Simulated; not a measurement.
Reactions of FGeH₅OSi₂, SMILES `F[SiH]1[O][GeH]1[SiH3]`.

Program: an electronic-structure code. Geometries: PBE0-D4/def2-TZVP. ΔE: electronic, gas phase. CCSD(T)/CBS adds triple-zeta CCSD(T) − MP2 to the extrapolated MP2 energy (def2 sets, frozen cores). This one scheme is used for every species. Functionals use def2-TZVPP. Elements past krypton have def2 core potentials. For Br, Cd, Ge, Mg, Te outer-core shells are correlated without core-valence functions, which leaves a few kJ/mol of doubt a bond. Scalar relativity is left out up to krypton. One conformer a species, not always the lowest.

| reaction | CCSD(T)/CBS(def2) (eV) |
| --- | --- |
| `F[Si@H]1[O][Ge@H]1[SiH3]` + `[SiH3]C1=CN1` → `[SiH3]C1=CN1[SiH3]` + `F[SiH]1[O][GeH2]1` | 0.01 |
| `F[Si@H]1[O][Ge@H]1[SiH3]` + `[OH][Cd][O][SiH3]` → `[SiH3][O][Cd][O][SiH3]` + `F[SiH]1[O][GeH2]1` | -0.81 |
| `F[Si@H]1[O][Ge@H]1[SiH3]` + `O[SiH](Br)O[SiH3]` → `[SiH3]O[SiH](Br)O[SiH3]` + `F[SiH]1[O][GeH2]1` | ? |
| `F[Si@H]1[O][Ge@H]1[SiH3]` + `C[SiH2][TeH]` → `C[SiH2][Te][SiH3]` + `F[SiH]1[O][GeH2]1` | -0.41 |
| `F[Si@H]1[O][Ge@H]1[SiH3]` + `C#CS` → `C#CS[SiH3]` + `F[SiH]1[O][GeH2]1` | -0.34 |
| `F[Si@H]1[O][Ge@H]1[SiH3]` + `[OH][Mg][Cl]` → `[SiH3][O][Mg][Cl]` + `F[SiH]1[O][GeH2]1` | ? |

Task: Fill in the missing values. (Best estimate.)

Result: Computed: `F[Si@H]1[O][Ge@H]1[SiH3]` + `O[SiH](Br)O[SiH3]` → `[SiH3]O[SiH](Br)O[SiH3]` + `F[SiH]1[O][GeH2]1`: -0.82 eV; `F[Si@H]1[O][Ge@H]1[SiH3]` + `[OH][Mg][Cl]` → `[SiH3][O][Mg][Cl]` + `F[SiH]1[O][GeH2]1`: -0.98 eV.

Largest T1 diagnostic: 0.016, for `[OH][Cd][O][SiH3]`.

Wall times of runs on species here (4 to 13 atoms): PBE0-D4/def2-TZVPP single point (14 runs), 0.65 to 5.5 s each on 2 to 4 threads, plus one NVIDIA H100 GPU for 2 of the runs; PBE0-D4/def2-TZVP vibrational analysis (11 runs), 8.5 s to 3 min each on 2 to 4 threads, plus one NVIDIA H100 GPU for one of the runs. They ran on various AMD EPYC and Arm Neoverse processors (where recorded). Some hosts and some GPUs were shared, and the program was a development build.
